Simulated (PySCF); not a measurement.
How do the members of this family differ from one of them?

PySCF, PBE0/def2-SVPD, density fitting, gas phase; each molecule at its own PBE0-D3(BJ)/def2-SVP geometry, one conformer. Singlet excitations by full TDDFT with frozen cores and triplets by Tamm–Dancoff TDDFT. 

Reference: `[CH3][Ge]([CH3])([CH3])[F]`, with HOMO energy -8.54 eV, LUMO energy 0.32 eV, lowest singlet excitation 7.76 eV, lowest triplet excitation 7.54 eV, mean polarisability 66.7 au and dipole moment 2.73 D.

Changes against it:

| molecule | Δ HOMO energy (eV) | Δ LUMO energy (eV) | Δ lowest singlet excitation (eV) | Δ lowest triplet excitation (eV) | Δ mean polarisability (au) | Δ dipole moment (D) |
| --- | --- | --- | --- | --- | --- | --- |
| [CH3][Ge]([CH3])([CH3])[c]1ccccc1 | +1.41 | -0.70 | -2.38 | -3.51 | +68.3 | -2.53 |
| C[NH][Ge]([CH3])([CH3])[CH3] | +2.31 | +0.08 | -2.25 | -2.21 | +22.1 | -2.05 |
| [CH3][Ge]([CH3])([CH3])[N]=C=S | +1.59 | -0.26 | -2.57 | -2.99 | +44.5 | +2.13 |
| [CH3][Ge]([CH3])([CH3])[GeH3] | +1.09 | -0.09 | -1.12 | -1.16 | +38.2 | -1.52 |
| [CH3][Ge]([CH3])([CH3])[SH] | +1.61 | -0.18 | -1.95 | -2.11 | +23.9 | -0.51 |
| [CH3][Ge]([CH3])([CH3])[SiH3] | +1.03 | +0.03 | -0.94 | -1.33 | +34.5 | -1.69 |
| [CH3][Ge]([CH3])([CH3])[NH2] | +1.61 | -0.04 | -1.74 | -1.81 | +10.3 | -1.70 |
| C[S][Ge]([CH3])([CH3])[CH3] | +2.13 | -0.03 | -2.33 | -2.48 | +35.7 | -0.71 |
| [CH3][Ge]([CH3])([CH3])[N]=C=O | +0.58 | -0.18 | -0.69 | -0.87 | +20.8 | +1.45 |
| [CH3][Ge]([CH3])([CH3])[Br] | +0.77 | -0.15 | -1.21 | -1.44 | +23.4 | +0.26 |

Rows whose labels were lost:

```
row  Δ HOMO energy (eV)  Δ LUMO energy (eV)  Δ lowest singlet excitation (eV)  Δ lowest triplet excitation (eV)  Δ mean polarisability (au)  Δ dipole moment (D)
  P               +1.25               +0.04                             -1.16                             -1.07                       +17.0                -1.14
  Q               +1.03               -0.52                             -1.50                             -3.38                       +25.6                -2.56
  R               +0.80               +0.12                             -1.55                             -2.56                       +22.4                -2.00
```

Q: Which row belongs to which of `C=[CH][Ge]([CH3])([CH3])[CH3]`, `C#[C][Ge]([CH3])([CH3])[CH3]` and `C[O][Ge]([CH3])([CH3])[CH3]`?

A: P = `C[O][Ge]([CH3])([CH3])[CH3]`, Q = `C=[CH][Ge]([CH3])([CH3])[CH3]` and R = `C#[C][Ge]([CH3])([CH3])[CH3]`. P and Q are told apart most clearly by the lowest triplet excitation (-1.07 against -3.38 eV); P and R are told apart most clearly by the lowest triplet excitation (-1.07 against -2.56 eV); Q and R are told apart most clearly by the lowest triplet excitation (-3.38 against -2.56 eV).

Q: Which row has the smallest HOMO–LUMO gap and which the largest, and does the HOMO or the LUMO shift more there?

A: Smallest, counted from the reference: `C[NH][Ge]([CH3])([CH3])[CH3]`, -2.23 eV (HOMO +2.31, LUMO +0.08), the larger shift being that of the HOMO. Largest: R, -0.68 eV (HOMO +0.80, LUMO +0.12), the larger shift being that of the HOMO. The gap of the reference itself lies above all of them.

Q: Fit a straight line for the change of the lowest singlet excitation against that of the lowest triplet excitation over the labelled rows, and test it on P, Q and R.

A: Over the 10 labelled rows the slope is 0.749 eV/eV, the intercept -0.23 eV, r = 0.92 and the standard error 0.27 eV. P: predicted -1.03, computed -1.16 eV; Q: predicted -2.76, computed -1.50 eV; R: predicted -2.14, computed -1.55 eV. The mean miss is 0.66 eV, against 0.31 eV for guessing the labelled rows' mean: the line is of no use for them.

Time and hardware: 14 timed runs behind this (TDDFT PBE0/def2-SVPD; inputs of 14 to 24 atoms) took 25 s to 4 min of wall time each (median 76 s), on one thread of various AMD EPYC, Arm Neoverse and Intel Xeon processors. The hosts were shared, so the times are rough.
